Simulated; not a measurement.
Reactions of `[SiH3][O][Zn][O][SiH3]`.

Gas-phase electronic energies from the program, PBE0-D4/def2-TZVP geometries. CCSD(T)/CBS is the MP2 limit (def2-TZVPP, def2-QZVPP) plus CCSD(T) − MP2 in def2-TZVPP, frozen cores. This one scheme is used for every species. Functionals use def2-TZVPP. For Se outer-core shells are correlated without core-valence functions, which leaves a few kJ/mol of doubt a bond. Scalar relativity is left out up to krypton. Each species was taken in one conformer, which may not be the lowest.

```json
{"reaction": "`[SiH3][O][Zn][O][SiH3]` + `CC(N)N` → `CC(N)N[SiH3]` + `[OH][Zn][O][SiH3]`", "CCSD(T)/CBS(def2) (kJ/mol)": "62"}
{"reaction": "`[SiH3][O][Zn][O][SiH3]` + `C=CNC` → `C=CN(C)[SiH3]` + `[OH][Zn][O][SiH3]`", "CCSD(T)/CBS(def2) (kJ/mol)": "50"}
{"reaction": "`[SiH3][O][Zn][O][SiH3]` + H₂ → `[SiH3][O][ZnH]` + `O[SiH3]`", "CCSD(T)/CBS(def2) (kJ/mol)": "?"}
{"reaction": "`[SiH3][O][Zn][O][SiH3]` + `OCO` → `OCO[SiH3]` + `[OH][Zn][O][SiH3]`", "CCSD(T)/CBS(def2) (kJ/mol)": "32"}
{"reaction": "`[SiH3][O][Zn][O][SiH3]` + `OBF` → `FBO[SiH3]` + `[OH][Zn][O][SiH3]`", "CCSD(T)/CBS(def2) (kJ/mol)": "22"}
{"reaction": "`[SiH3][O][Zn][O][SiH3]` + `CO[SiH3]` → `CO[SiH2][SiH3]` + `[OH][Zn][O][SiH3]`", "CCSD(T)/CBS(def2) (kJ/mol)": "110"}
{"reaction": "`[SiH3][O][Zn][O][SiH3]` + `CSCS` → `CSCS[SiH3]` + `[OH][Zn][O][SiH3]`", "CCSD(T)/CBS(def2) (kJ/mol)": "?"}
{"reaction": "`[SiH3][O][Zn][O][SiH3]` + `O[SiH](F)[SeH]` → `F[SiH]([SeH])O[SiH3]` + `[OH][Zn][O][SiH3]`", "CCSD(T)/CBS(def2) (kJ/mol)": "?"}
{"reaction": "`[SiH3][O][Zn][O][SiH3]` + `CC#CS` → `CC#CS[SiH3]` + `[OH][Zn][O][SiH3]`", "CCSD(T)/CBS(def2) (kJ/mol)": "47"}
{"reaction": "`[SiH3][O][Zn][O][SiH3]` + HCl → `[SiH3]Cl` + `[OH][Zn][O][SiH3]`", "CCSD(T)/CBS(def2) (kJ/mol)": "14"}
```

(1) Fill in the missing values. (Estimate.)

Largest T1 diagnostic: 0.016, for `[OH][Zn][O][SiH3]`.

## Answers

(1) Computed: `[SiH3][O][Zn][O][SiH3]` + H₂ → `[SiH3][O][ZnH]` + `O[SiH3]`: +30.4 kJ/mol; `[SiH3][O][Zn][O][SiH3]` + `CSCS` → `CSCS[SiH3]` + `[OH][Zn][O][SiH3]`: +47.4 kJ/mol; `[SiH3][O][Zn][O][SiH3]` + `O[SiH](F)[SeH]` → `F[SiH]([SeH])O[SiH3]` + `[OH][Zn][O][SiH3]`: +5.3 kJ/mol.

Wall-clock times of runs on species here (2 to 15 atoms): PBE0-D4/def2-TZVPP single point (23 runs), 0.05 to 6 s each on 2 to 4 threads, plus one NVIDIA H100 GPU for one of the runs; PBE0-D4/def2-TZVP relaxation (23 runs), 0.15 s to 2.9 min each on 2 to 4 threads, plus one NVIDIA H100 GPU for one of the runs; MP2/def2-QZVPP single point (15 runs), 4.3 to 45 s each on 2 to 4 threads; PBE0-D4/def2-TZVP vibrational analysis (20 runs), 0.15 s to 3.8 min each on 2 to 4 threads, plus one NVIDIA H100 GPU for one of the runs. They ran on various AMD EPYC, Arm Neoverse and Intel Xeon processors (where recorded). Some hosts and some GPUs were shared with other jobs. The program was a development build.
